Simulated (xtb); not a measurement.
H$_{2}$B, charge +1, singlet, at a GFN2-xTB geometry (a state made from the parent by changing its charge). Base run: GFN2-xTB in xtb.

The xtb input:
```
$ xtb mol.xyz --gfn 2 --chrg 1 --json

# file mol.xyz
3

B      0.00000000     0.00000000     0.00000000
H     -0.00000000    -0.00000000    -1.17535462
H      0.00000000     0.00000000     1.17535462
```

The base run was repeated with changes; each row names its change, and settings that it needs were set with it.

| change | ΔE vs base (kcal/mol) | HOMO-LUMO gap (eV) | G_solv (kcal/mol) | SCF cycles |
|---|---|---|---|---|
| base | 0.000 | 3.07 | - | 8 |
| acc = 30 | 0.000 | 3.07 | - | 7 |
| etemp = 3000 | -0.111 | 3.08 | - | 8 |
| alpb = ether | (withheld) | (withheld) | (withheld) | 8 |
| file = coord | 0.000 | 3.07 | - | 8 |
| acc = 0.0001 | 0.000 | 3.07 | - | 10 |
| gbsa = thf | (withheld) | (withheld) | (withheld) | 8 |

Question: Complete the blanks.

Answer: 
- alpb = ether, ΔE vs base (kcal/mol): -56.67
- alpb = ether, HOMO-LUMO gap (eV): 2.99
- alpb = ether, G_solv (kcal/mol): -56.91
- gbsa = thf, ΔE vs base (kcal/mol): -64.7
- gbsa = thf, HOMO-LUMO gap (eV): 2.91
- gbsa = thf, G_solv (kcal/mol): -65.56

ALPB and GBSA are two models with their own fitted parameters for each solvent, which aren't always the measured dielectric constant.
